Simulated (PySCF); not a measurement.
PySCF job for H₂O₃S, SMILES OS(O)=O, ωB97X/def2-TZVPD. Geometry: B3LYP-D3(BJ)/def2-SVP. The values are those of a single conformer.

```python
import numpy as np
from pyscf import gto, scf, dft, lo
from pyscf.data import radii
from pyscf.prop.polarizability import rks as pol

mol = gto.M(
    atom='''
    O    -0.32222079    1.38443591    0.00000002
    S     0.44339159    0.12046442    0.00000000
    O    -0.15206223   -0.76091622    1.27321297
    O    -0.15206223   -0.76091620   -1.27321300
    H    -1.04175172   -0.41412936    1.47983898
    H    -1.04175172   -0.41412932   -1.47983899
    ''',
    basis='def2-TZVPD',
    charge=0,
    spin=0,
    symmetry=True,
    max_memory=1600,
    verbose=4,
)
mf = dft.RKS(mol, xc='wb97x').density_fit(auxbasis='def2-universal-jkfit')
mf.grids.level = 3
mf.conv_tol = 1e-10
mf.max_cycle = 100
mf.kernel()
mf.analyze()

# [left out here: the lines that compute and print the populations, bond orders and multipoles]
```

Output:

```
[...]
MO #103 (A' #62), energy= 1.80788008973227 occ= 0
MO #104 (A" #42), energy= 1.87200115865131 occ= 0
MO #105 (A' #63), energy= 1.88747787392642 occ= 0
MO #106 (A" #43), energy= 1.90463506068366 occ= 0
MO #107 (A" #44), energy= 1.94291441259455 occ= 0
MO #108 (A' #64), energy= 1.95425890572028 occ= 0
MO #109 (A' #65), energy= 2.00356162944284 occ= 0
MO #110 (A' #66), energy= 2.07939620764731 occ= 0
MO #111 (A' #67), energy= 2.12596991749017 occ= 0
MO #112 (A" #45), energy= 2.17058614312685 occ= 0
MO #113 (A" #46), energy= 2.22709172189261 occ= 0
MO #114 (A' #68), energy= 2.25168979562455 occ= 0
MO #115 (A" #47), energy= 2.28185697076437 occ= 0
MO #116 (A" #48), energy= 2.34790732776914 occ= 0
MO #117 (A' #69), energy= 2.39259529067603 occ= 0
MO #118 (A' #70), energy= 2.41688933545906 occ= 0
MO #119 (A' #71), energy= 2.46301809813539 occ= 0
MO #120 (A" #49), energy= 2.47264669021972 occ= 0
MO #121 (A' #72), energy= 2.57880756891006 occ= 0
MO #122 (A" #50), energy= 2.59558869483135 occ= 0
MO #123 (A' #73), energy= 2.68180044272554 occ= 0
MO #124 (A' #74), energy= 2.70651839077126 occ= 0
MO #125 (A" #51), energy= 2.73398718973097 occ= 0
MO #126 (A' #75), energy= 2.759520722136 occ= 0
MO #127 (A" #52), energy= 2.77410740257132 occ= 0
MO #128 (A' #76), energy= 2.89071547577688 occ= 0
MO #129 (A" #53), energy= 2.97989106866802 occ= 0
MO #130 (A" #54), energy= 3.02529053942923 occ= 0
MO #131 (A' #77), energy= 3.04387731725328 occ= 0
MO #132 (A' #78), energy= 3.16579237853791 occ= 0
MO #133 (A" #55), energy= 3.16869335840815 occ= 0
MO #134 (A' #79), energy= 3.26594890752997 occ= 0
MO #135 (A" #56), energy= 3.29286522520024 occ= 0
MO #136 (A' #80), energy= 3.34961800063908 occ= 0
MO #137 (A' #81), energy= 3.67004011808277 occ= 0
MO #138 (A" #57), energy= 3.92867294929012 occ= 0
MO #139 (A' #82), energy= 3.93392960602157 occ= 0
MO #140 (A" #58), energy= 3.94646577945057 occ= 0
MO #141 (A' #83), energy= 4.08360873744012 occ= 0
MO #142 (A" #59), energy= 5.17262179368654 occ= 0
MO #143 (A' #84), energy= 5.2115241102764 occ= 0
MO #144 (A" #60), energy= 5.23272666344263 occ= 0
MO #145 (A' #85), energy= 5.24391748122794 occ= 0
MO #146 (A" #61), energy= 5.24540415214679 occ= 0
MO #147 (A' #86), energy= 5.28668633933663 occ= 0
MO #148 (A' #87), energy= 5.32776627243093 occ= 0
MO #149 (A" #62), energy= 5.33881143701564 occ= 0
MO #150 (A' #88), energy= 5.34788671058331 occ= 0
MO #151 (A" #63), energy= 5.38961139424494 occ= 0
MO #152 (A' #89), energy= 5.45089895769366 occ= 0
MO #153 (A" #64), energy= 5.47567066076209 occ= 0
MO #154 (A' #90), energy= 5.48540185664249 occ= 0
MO #155 (A" #65), energy= 5.49773120908246 occ= 0
MO #156 (A' #91), energy= 5.51366166758873 occ= 0
MO #157 (A" #66), energy= 5.56975788698679 occ= 0
MO #158 (A' #92), energy= 5.63545380163995 occ= 0
MO #159 (A' #93), energy= 5.69154878180097 occ= 0
MO #160 (A" #67), energy= 5.70667170706146 occ= 0
MO #161 (A" #68), energy= 6.23223441781514 occ= 0
MO #162 (A' #94), energy= 6.25708328895755 occ= 0
MO #163 (A' #95), energy= 6.50456284081612 occ= 0
MO #164 (A" #69), energy= 6.51441660454438 occ= 0
MO #165 (A" #70), energy= 6.54587051890435 occ= 0
MO #166 (A' #96), energy= 6.57382793129474 occ= 0
MO #167 (A" #71), energy= 6.59515112889056 occ= 0
MO #168 (A' #97), energy= 6.63477077215035 occ= 0
MO #169 (A" #72), energy= 6.67113986152119 occ= 0
MO #170 (A' #98), energy= 6.72693749675147 occ= 0
MO #171 (A' #99), energy= 6.85536317019221 occ= 0
MO #172 (A' #100), energy= 6.86985420647757 occ= 0
MO #173 (A" #73), energy= 6.88085527326406 occ= 0
MO #174 (A" #74), energy= 6.95893082229517 occ= 0
MO #175 (A' #101), energy= 7.07620141241758 occ= 0
MO #176 (A" #75), energy= 7.19410405094361 occ= 0
MO #177 (A' #102), energy= 7.19796656657358 occ= 0
MO #178 (A' #103), energy= 9.24188169842842 occ= 0
MO #179 (A" #76), energy= 9.41790095663919 occ= 0
MO #180 (A' #104), energy= 9.63568172395342 occ= 0
MO #181 (A' #105), energy= 20.6948412322358 occ= 0
MO #182 (A' #106), energy= 43.6841657793246 occ= 0
MO #183 (A' #107), energy= 43.7829847156854 occ= 0
MO #184 (A" #77), energy= 43.8151513104627 occ= 0
 ** Mulliken pop on meta-lowdin orthogonal AOs  **
 ** Mulliken pop  **
pop of  0 O 1s            1.99996
pop of  0 O 2s            1.79935
pop of  0 O 3s            0.00827
pop of  0 O 4s            0.00164
pop of  0 O 5s            0.00023
pop of  0 O 6s            0.00057
pop of  0 O 2px           1.68390
pop of  0 O 2py           1.52118
pop of  0 O 2pz           1.72465
pop of  0 O 3px           0.00563
pop of  0 O 3py           0.00215
pop of  0 O 3pz           0.00434
pop of  0 O 4px           0.00156
pop of  0 O 4py           0.00061
pop of  0 O 4pz           0.00144
pop of  0 O 5px           0.00151
pop of  0 O 5py           0.00187
pop of  0 O 5pz           0.00062
pop of  0 O 3dxy          0.00905
pop of  0 O 3dyz          0.00544
pop of  0 O 3dz^2         0.00336
pop of  0 O 3dxz          0.00234
pop of  0 O 3dx2-y2       0.00831
pop of  0 O 4dxy          0.00127
pop of  0 O 4dyz          0.00058
pop of  0 O 4dz^2         0.00074
pop of  0 O 4dxz          0.00081
pop of  0 O 4dx2-y2       0.00118
pop of  0 O 5dxy          0.00055
pop of  0 O 5dyz          0.00051
pop of  0 O 5dz^2         0.00055
pop of  0 O 5dxz          0.00064
pop of  0 O 5dx2-y2       0.00079
pop of  0 O 4f-3          0.00055
pop of  0 O 4f-2          0.00030
pop of  0 O 4f-1          0.00029
pop of  0 O 4f+0          0.00021
pop of  0 O 4f+1          0.00012
pop of  0 O 4f+2          0.00008
pop of  0 O 4f+3          0.00059
pop of  1 S 1s            1.99999
pop of  1 S 2s            1.99973
pop of  1 S 3s            1.54835
pop of  1 S 4s            0.00898
pop of  1 S 5s            0.00075
pop of  1 S 6s            0.00063
pop of  1 S 2px           1.99990
pop of  1 S 2py           1.99986
pop of  1 S 2pz           1.99985
pop of  1 S 3px           1.33243
pop of  1 S 3py           0.71681
pop of  1 S 3pz           0.75954
pop of  1 S 4px           0.00663
pop of  1 S 4py           0.01602
pop of  1 S 4pz           0.01106
pop of  1 S 5px           0.00078
pop of  1 S 5py           0.00553
pop of  1 S 5pz           0.00345
pop of  1 S 6px           0.00013
pop of  1 S 6py           0.00008
pop of  1 S 6pz           0.00007
pop of  1 S 7px           0.00003
pop of  1 S 7py           0.00005
pop of  1 S 7pz           0.00005
pop of  1 S 3dxy          0.02310
pop of  1 S 3dyz          0.03716
pop of  1 S 3dz^2         0.02690
pop of  1 S 3dxz          0.01798
pop of  1 S 3dx2-y2       0.03531
pop of  1 S 4dxy          0.00198
pop of  1 S 4dyz          0.00452
pop of  1 S 4dz^2         0.00188
pop of  1 S 4dxz          0.00142
pop of  1 S 4dx2-y2       0.00147
pop of  1 S 5dxy          0.00117
pop of  1 S 5dyz          0.00087
pop of  1 S 5dz^2         0.00069
pop of  1 S 5dxz          0.00113
pop of  1 S 5dx2-y2       0.00025
pop of  1 S 4f-3          0.00108
pop of  1 S 4f-2          0.00027
pop of  1 S 4f-1          0.00108
pop of  1 S 4f+0          0.00176
pop of  1 S 4f+1          0.00026
pop of  1 S 4f+2          0.00123
pop of  1 S 4f+3          0.00086
pop of  2 O 1s            1.99996
pop of  2 O 2s            1.70090
pop of  2 O 3s            0.00339
pop of  2 O 4s            0.00251
pop of  2 O 5s            0.00084
pop of  2 O 6s            0.00023
pop of  2 O 2px           1.50725
pop of  2 O 2py           1.76734
pop of  2 O 2pz           1.62751
pop of  2 O 3px           0.00501
pop of  2 O 3py           0.00377
pop of  2 O 3pz           0.00443
pop of  2 O 4px           0.00138
pop of  2 O 4py           0.00183
pop of  2 O 4pz           0.00154
pop of  2 O 5px           0.00064
pop of  2 O 5py           0.00096
pop of  2 O 5pz           0.00090
pop of  2 O 3dxy          0.00381
pop of  2 O 3dyz          0.00514
pop of  2 O 3dz^2         0.00383
pop of  2 O 3dxz          0.00183
pop of  2 O 3dx2-y2       0.00292
pop of  2 O 4dxy          0.00057
pop of  2 O 4dyz          0.00115
pop of  2 O 4dz^2         0.00087
pop of  2 O 4dxz          0.00056
pop of  2 O 4dx2-y2       0.00088
pop of  2 O 5dxy          0.00041
pop of  2 O 5dyz          0.00079
pop of  2 O 5dz^2         0.00050
pop of  2 O 5dxz          0.00059
pop of  2 O 5dx2-y2       0.00066
pop of  2 O 4f-3          0.00021
pop of  2 O 4f-2          0.00028
pop of  2 O 4f-1          0.00022
pop of  2 O 4f+0          0.00015
pop of  2 O 4f+1          0.00028
pop of  2 O 4f+2          0.00022
pop of  2 O 4f+3          0.00008
pop of  3 O 1s            1.99996
pop of  3 O 2s            1.70090
pop of  3 O 3s            0.00339
pop of  3 O 4s            0.00251
pop of  3 O 5s            0.00084
pop of  3 O 6s            0.00023
pop of  3 O 2px           1.50725
pop of  3 O 2py           1.76734
pop of  3 O 2pz           1.62751
pop of  3 O 3px           0.00501
pop of  3 O 3py           0.00377
pop of  3 O 3pz           0.00443
pop of  3 O 4px           0.00138
pop of  3 O 4py           0.00183
pop of  3 O 4pz           0.00154
pop of  3 O 5px           0.00064
pop of  3 O 5py           0.00096
pop of  3 O 5pz           0.00090
pop of  3 O 3dxy          0.00381
pop of  3 O 3dyz          0.00514
pop of  3 O 3dz^2         0.00383
pop of  3 O 3dxz          0.00183
pop of  3 O 3dx2-y2       0.00292
pop of  3 O 4dxy          0.00057
pop of  3 O 4dyz          0.00115
pop of  3 O 4dz^2         0.00087
pop of  3 O 4dxz          0.00056
pop of  3 O 4dx2-y2       0.00088
pop of  3 O 5dxy          0.00041
pop of  3 O 5dyz          0.00079
pop of  3 O 5dz^2         0.00050
pop of  3 O 5dxz          0.00059
pop of  3 O 5dx2-y2       0.00066
pop of  3 O 4f-3          0.00021
pop of  3 O 4f-2          0.00028
pop of  3 O 4f-1          0.00022
pop of  3 O 4f+0          0.00015
pop of  3 O 4f+1          0.00028
pop of  3 O 4f+2          0.00022
pop of  3 O 4f+3          0.00008
pop of  4 H 1s            0.63507
pop of  4 H 2s            0.00808
pop of  4 H 3s            0.00588
pop of  4 H 2px           0.00159
pop of  4 H 2py           0.00183
pop of  4 H 2pz           0.00244
pop of  4 H 3px           0.00042
pop of  4 H 3py           0.00150
pop of  4 H 3pz           0.00148
pop of  5 H 1s            0.63507
pop of  5 H 2s            0.00808
pop of  5 H 3s            0.00588
pop of  5 H 2px           0.00159
pop of  5 H 2py           0.00183
pop of  5 H 2pz           0.00244
pop of  5 H 3px           0.00042
pop of  5 H 3py           0.00150
pop of  5 H 3pz           0.00148
 [note: PySCF takes these on meta-Lowdin orbitals]
 ** Mulliken atomic charges  **
charge of    0O =     -0.79770
charge of    1S =      1.42693
charge of    2O =     -0.65631
charge of    3O =     -0.65631
charge of    4H =      0.34170
charge of    5H =      0.34170
Dipole moment(X, Y, Z, Debye): -1.37385, -0.76160, -0.00000
Mulliken charges [-0.5261  0.6665 -0.3986 -0.3986  0.3284  0.3284] spin [0. 0. 0. 0. 0. 0.]
lowdin charges [-0.4552  0.9032 -0.2936 -0.2936  0.0696  0.0696] spin [0. 0. 0. 0. 0. 0.]
meta_lowdin charges [-0.7977  1.4269 -0.6563 -0.6563  0.3417  0.3417] spin [0. 0. 0. 0. 0. 0.]
IAO charges [-0.8712  1.5769 -0.7156 -0.7156  0.3628  0.3628] spin [0. 0. 0. 0. 0. 0.]
bond order O1-S2: Mayer 1.653, Wiberg (Lowdin) 2.674
bond order O1-O3: Mayer 0.053, Wiberg (Lowdin) 0.391
bond order S2-O3: Mayer 0.988, Wiberg (Lowdin) 1.759
bond order O1-O4: Mayer 0.053, Wiberg (Lowdin) 0.391
bond order S2-O4: Mayer 0.988, Wiberg (Lowdin) 1.759
bond order O3-O4: Mayer -0.026, Wiberg (Lowdin) 0.311
bond order S2-H5: Mayer 0.051, Wiberg (Lowdin) 0.165
bond order O3-H5: Mayer 0.847, Wiberg (Lowdin) 1.166
bond order S2-H6: Mayer 0.051, Wiberg (Lowdin) 0.165
bond order O4-H6: Mayer 0.847, Wiberg (Lowdin) 1.166
dipole / D [-1.3738 -0.7616 -0.    ] traceless quadrupole (Buckingham) / D A [[ 6.5937  3.0387  0.    ]
 [ 3.0387 -8.5427 -0.    ]
 [ 0.     -0.      1.949 ]]
ESP charges [-0.4468  0.5865 -0.4706 -0.4706  0.4008  0.4008]
Isotropic polarizability 35.8573439445
Polarizability anisotropy 5.67744890741
```

The run converged.

Cost: very roughly 30 core-seconds.
